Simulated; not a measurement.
A set of 12 reactions (group exchange), with CCSD(T)/CBS values in kJ/mol:

| reaction | ΔE |
| --- | --- |
| `N[SiH2][SiH2][SeH]` + `CN[SiH3]` → `CN[SiH2][SiH2]N` + `[SiH3][SeH]` | 13.0 |
| `CB[TeH]` + `NC[O][InH2]` → `[InH2][BH][TeH]` + `COCN` | 126.8 |
| `C[CH](C)[GeH]` + `C=COC=O` → `C=COC(C)=O` + `C[CH2][GeH]` | -41.0 |
| `CSC(O)[SiH3]` + `O[SiH2][SiH2]S` → `O[SiH2][SiH]([SiH3])S` + `CSCO` | -35.5 |
| `NC[SiH2]BF` + SiH₄ → `FB[SiH2][SiH3]` + CH₃NH₂ | -23.2 |
| `[OH][InH2]` + `CCO` → `OC[CH2][InH2]` + H₂O | 37.6 |
| `N=CCN` + `O[SiH2]O` → `NC[SiH](O)O` + `C=N` | -3.6 |
| `OC[O][SnH3]` + `C#CNC` → `C#C[NH][SnH3]` + `COCO` | 15.5 |
| `[NH2][Sc]([NH2])[OH]` + `CCC(C)N` → `[NH2][Sc]([NH2])[NH2]` + `CCC(C)O` | 83.7 |
| `[O]=[W](=[O])([F])[F]` + CH₄ → `[CH3][W](=[O])(=[O])[F]` + H–F | 115.6 |
| `[CH3][GeH]1[O][SiH2]1` + `CF` → `F[CH2][GeH]1[O][SiH2]1` + CH₄ | 16.5 |
| `CNC(N)=S` + CH₄ → `CNC(C)=S` + NH₃ | 24.0 |

Isolated molecules relaxed with PBE0-D4/def2-TZVP; ΔE leaves out vibrations. CBS: MP2 limit from def2 TZ/QZ plus the TZ coupled-cluster correction, frozen cores. This one scheme is used for every species. DFT in def2-TZVPP. Elements past krypton have def2 core potentials. For Ge, In, Sc, Se, Sn, Te, W outer-core shells are correlated without core-valence functions, which leaves a few kJ/mol of doubt a bond. Scalar relativity is left out up to krypton. Each species was taken in one conformer, which may not be the lowest. Close contacts that the SMILES don't draw, and that count in the energies: In···O 2.48 Å in `OC[CH2][InH2]`.

(1) Give the mean, mean absolute and largest difference (level minus CCSD(T)/CBS, kJ/mol) for: PBE-D4, PBE0-D4, ωB97X-V, PBE, PBE0, HF/def2-TZVPP, MP2/def2-TZVPP, SCS-MP2/def2-TZVPP, CCSD/def2-TZVPP, CCSD(T)/def2-TZVPP, HF/def2-QZVPP, MP2/def2-QZVPP, SCS-MP2/def2-QZVPP, HF/CBS(def2). (An estimate is asked.)

The largest T1 diagnostic in the set is 0.023, for `[CH3][W](=[O])(=[O])[F]` (customary mark 0.02).

CCSD(T)/CBS is a level of theory with its own doubt, and the functionals carry their triple-zeta basis error, so these figures describe this set and don't rank the functionals.

Results:

(1) The calculation gave: 
```json
{"level": "PBE-D4", "mean": "-0.7", "mean absolute": "6.8", "largest": "16.0"}
{"level": "PBE0-D4", "mean": "-1.5", "mean absolute": "6.1", "largest": "11.3"}
{"level": "ωB97X-V", "mean": "2.0", "mean absolute": "5.4", "largest": "20.3"}
{"level": "PBE", "mean": "-0.1", "mean absolute": "8.3", "largest": "19.7"}
{"level": "PBE0", "mean": "-0.8", "mean absolute": "7.4", "largest": "12.7"}
{"level": "HF/def2-TZVPP", "mean": "4.9", "mean absolute": "10.2", "largest": "25.8"}
{"level": "MP2/def2-TZVPP", "mean": "1.9", "mean absolute": "2.7", "largest": "5.4"}
{"level": "SCS-MP2/def2-TZVPP", "mean": "2.8", "mean absolute": "3.6", "largest": "10.9"}
{"level": "CCSD/def2-TZVPP", "mean": "-0.3", "mean absolute": "2.8", "largest": "-8.0"}
{"level": "CCSD(T)/def2-TZVPP", "mean": "-0.6", "mean absolute": "1.9", "largest": "-7.4"}
{"level": "HF/def2-QZVPP", "mean": "5.3", "mean absolute": "10.1", "largest": "27.2"}
{"level": "MP2/def2-QZVPP", "mean": "2.4", "mean absolute": "2.8", "largest": "5.4"}
{"level": "SCS-MP2/def2-QZVPP", "mean": "3.3", "mean absolute": "3.3", "largest": "8.8"}
{"level": "HF/CBS(def2)", "mean": "5.4", "mean absolute": "10.1", "largest": "27.4"}
```

Wall times of runs on species here (2 to 16 atoms): PBE-D4/def2-TZVPP single point (46 runs), 0.2 to 12 s each on 2 to 4 threads, plus one NVIDIA H100 GPU for one of the runs; PBE0-D4/def2-TZVPP single point (46 runs), 0.15 to 12 s each on 2 to 4 threads, plus one NVIDIA H100 GPU for one of the runs; CCSD(T)/def2-QZVPP single point (10 runs), 0.75 to 47 s each on 2 threads, plus one NVIDIA H100 GPU for 3 of the runs; MP2/def2-QZVPP single point (36 runs), 4.9 to 44 s each on 2 to 4 threads, plus one NVIDIA H100 GPU for one of the runs; PBE0-D4/def2-TZVP vibrational analysis (33 runs), 0.8 s to 4 min each on 2 to 4 threads; CCSD(T)/def2-TZVPP single point (46 runs), 0.25 s to 16 min each on 2 to 4 threads, plus one NVIDIA H100 GPU for 3 of the runs. They ran on various AMD EPYC, Arm Neoverse and Intel Xeon processors (where recorded). Some hosts and some GPUs were shared, so the times are rough. The program was a development build.
